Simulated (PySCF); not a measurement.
Partial charges of `CCNNC1CC1`

Species: C5H12N2.
Cartesian coordinates in Å at the GFN2-xTB level; atoms count from 1:
```xyz
19
C5H12N2 angstrom
C      2.691    0.581   -0.374
C      2.028   -0.780   -0.533
N      0.757   -0.795    0.166
N     -0.180    0.067   -0.459
C     -1.230    0.435    0.433
C     -2.484   -0.390    0.588
C     -2.526    0.940   -0.112
H      2.043    1.351   -0.782
H      2.851    0.789    0.680
H      3.645    0.600   -0.893
H      1.912   -1.008   -1.608
H      2.652   -1.558   -0.084
H      0.403   -1.753    0.244
H     -0.561   -0.329   -1.325
H     -0.825    0.902    1.321
H     -2.592   -1.278   -0.019
H     -2.934   -0.478    1.565
H     -3.003    1.771    0.384
H     -2.658    0.944   -1.184
```

Density: PBE0/pcSseg-1 (PySCF); schemes: Mulliken, IAO, Hirshfeld and ESP-fitted. Isolated species at its GFN2-xTB geometry (one conformer only).

Problem. Give the atomic charges in each scheme.

Solution. In e:

```csv
atom,environment,Mulliken,IAO,Hirshfeld,ESP-fitted
C1,methyl carbon,-0.262,-0.423,-0.130,-0.238
C2,sp3 carbon bound to nitrogen,-0.072,-0.137,-0.030,+0.238
N3,hydrazine nitrogen,-0.357,-0.323,-0.119,-0.544
N4,hydrazine nitrogen,-0.317,-0.308,-0.107,-0.476
C5,sp3 carbon bound to nitrogen,-0.025,-0.020,-0.004,+0.005
C6,three-membered-ring carbon,-0.222,-0.332,-0.107,-0.371
C7,three-membered-ring carbon,-0.215,-0.303,-0.095,-0.320
H8,methyl hydrogen,+0.126,+0.153,+0.031,+0.079
H9,methyl hydrogen,+0.107,+0.143,+0.036,+0.083
H10,methyl hydrogen,+0.102,+0.134,+0.038,+0.043
H11,methylene hydrogen,+0.084,+0.099,+0.021,-0.017
H12,methylene hydrogen,+0.107,+0.137,+0.042,+0.019
H13,N–H hydrogen,+0.167,+0.222,+0.098,+0.314
H14,N–H hydrogen,+0.161,+0.215,+0.100,+0.380
H15,methine hydrogen,+0.118,+0.156,+0.045,+0.192
H16,methylene hydrogen,+0.114,+0.139,+0.039,+0.168
H17,methylene hydrogen,+0.126,+0.148,+0.045,+0.151
H18,methylene hydrogen,+0.133,+0.153,+0.050,+0.156
H19,methylene hydrogen,+0.125,+0.145,+0.045,+0.137
```

Mean size of the charges over all atoms: ESP-fitted 0.207 e, IAO 0.194 e, Mulliken 0.155 e, Hirshfeld 0.062 e. Each set sums to the total charge, 0, to within 0.001 e. The ESP scheme is a least-squares fit of atom-centred charges to the potential on four shells outside the van der Waals surface, with the total charge fixed.

Lowest charge. The schemes don't all agree: Mulliken N3 (-0.357); IAO C1 (-0.423); Hirshfeld C1 (-0.130); ESP-fitted N3 (-0.544).

Highest charge. The schemes don't all agree: Mulliken H13 (+0.167); IAO H13 (+0.222); Hirshfeld H14 (+0.100); ESP-fitted H14 (+0.380).

Problem. Sum the charges by element.

Solution. 
```json
{"element": "C", "atoms": "5", "Mulliken": "-0.796", "IAO": "-1.215", "Hirshfeld": "-0.365", "ESP-fitted": "-0.686"}
{"element": "N", "atoms": "2", "Mulliken": "-0.674", "IAO": "-0.631", "Hirshfeld": "-0.226", "ESP-fitted": "-1.019"}
{"element": "H", "atoms": "12", "Mulliken": "+1.470", "IAO": "+1.846", "Hirshfeld": "+0.591", "ESP-fitted": "+1.705"}
```

Problem. How closely do the schemes follow one another over all atoms?

Solution. Correlation coefficient and root-mean-square difference: IAO with Hirshfeld 0.99, 0.146 e; Mulliken with IAO 0.98, 0.058 e; Mulliken with Hirshfeld 0.97, 0.106 e; Hirshfeld with ESP-fitted 0.91, 0.195 e; Mulliken with ESP-fitted 0.90, 0.124 e; IAO with ESP-fitted 0.86, 0.133 e.

Cost: the PBE0/pcSseg-1 NMR shielding run behind this (19 atoms in its input) took 90 s of wall time on one thread (processor not recorded).
